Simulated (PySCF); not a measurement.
## What went wrong, or what changed?

The sound run of Tl(CH3)3 (singlet) uses PySCF 2.14.0, RKS PBE, Tl def2-SVP with ECP60, C def2-SVP, H def2-SVP; non-relativistic Hamiltonian with scalar-relativistic core potentials where named; density fitting; no spin-orbit coupling, grid (50, 194), threshold 1e-8 and 55 cycles at the relaxed geometry:
```xyz
13

Tl   -0.0036   -0.0015   -0.0006
C    -1.1089   -0.0087    1.9720
H    -2.2023    0.0003    1.8080
H    -0.8205   -0.9153    2.5394
H    -0.8078    0.8841    2.5545
C    -1.1239    0.0142   -1.9631
H    -2.2160    0.0167   -1.7906
H    -0.8302    0.9164   -2.5349
H    -0.8358   -0.8831   -2.5452
C     2.2594    0.0018    0.0139
H     2.6589   -0.2218   -0.9929
H     2.6029    1.0060    0.3333
H     2.6246   -0.7468    0.7434
```
This run, with dm0 from free metal ions and neutral atoms, differs:

```python
mol = gto.M(atom='''
Tl    -0.00355    -0.00155    -0.00065
C     -0.39461    -0.00408     0.69725
H     -2.20231     0.00031     1.80803
H     -0.82048    -0.91535     2.53937
H     -0.80781     0.88406     2.55455
C     -1.12385     0.01423    -1.96307
H     -2.21597     0.01670    -1.79062
H     -0.83022     0.91641    -2.53489
H     -0.83578    -0.88313    -2.54522
C      2.25940     0.00181     0.01390
H      2.65885    -0.22176    -0.99295
H      2.60293     1.00603     0.33333
H      2.62455    -0.74676     0.74344''',
    basis={'Tl': 'def2-SVP', 'C': 'def2-SVP', 'H': 'def2-SVP'},
    ecp={'Tl': 'def2-SVP'},
    charge=0, spin=0)
mf = dft.RKS(mol, xc='PBE')
mf.grids.atom_grid = (50, 194)
mf = mf.density_fit()  # fitting sets: Tl def2-universal-JKFIT, C def2-universal-JKFIT, H def2-universal-JKFIT
mf.conv_tol = 1e-08; mf.max_cycle = 99
mf.kernel(dm0)
```

What was changed, and how did it end?

One atom was put far too close to the first. The SCF did not converge. The cycle limit differs too. These settings are unsound on purpose: the numbers aren't the compound's.
```
init E= -292.74919741247
cycle= 1 E= -284.575618129519  delta_E= 8.17  |g|= 1.08  |ddm|= 5.42
cycle= 2 E= -281.820394692681  delta_E= 2.76  |g|= 2.34  |ddm|= 15.3
cycle= 3 E= -284.378720329306  delta_E= -2.56  |g|= 0.875  |ddm|= 11.1
cycle= 4 E= -284.804582454798  delta_E= -0.426  |g|= 0.351  |ddm|= 3.47
cycle= 5 E= -284.63127814989  delta_E= 0.173  |g|= 0.692  |ddm|= 3.37
...
cycle= 96 E= -284.877188298525  delta_E= -0.00298  |g|= 0.0425  |ddm|= 0.552
cycle= 97 E= -284.877479682259  delta_E= -0.000291  |g|= 0.0293  |ddm|= 0.133
cycle= 98 E= -284.877572178107  delta_E= -9.25e-05  |g|= 0.0267  |ddm|= 0.0189
cycle= 99 E= -284.877785384225  delta_E= -0.000213  |g|= 0.0203  |ddm|= 0.083
SCF not converged.
```

Run from Python with OMP_NUM_THREADS=2; the lines above give its settings.
It took 36 s on 2 threads of Intel(R) Xeon(R) 6975P-C (Granite Rapids), with other jobs on the host.

No frequency check is given that shows the relaxed geometry to be a minimum, and it was reached by following one of several unstable modes of a saddle point.
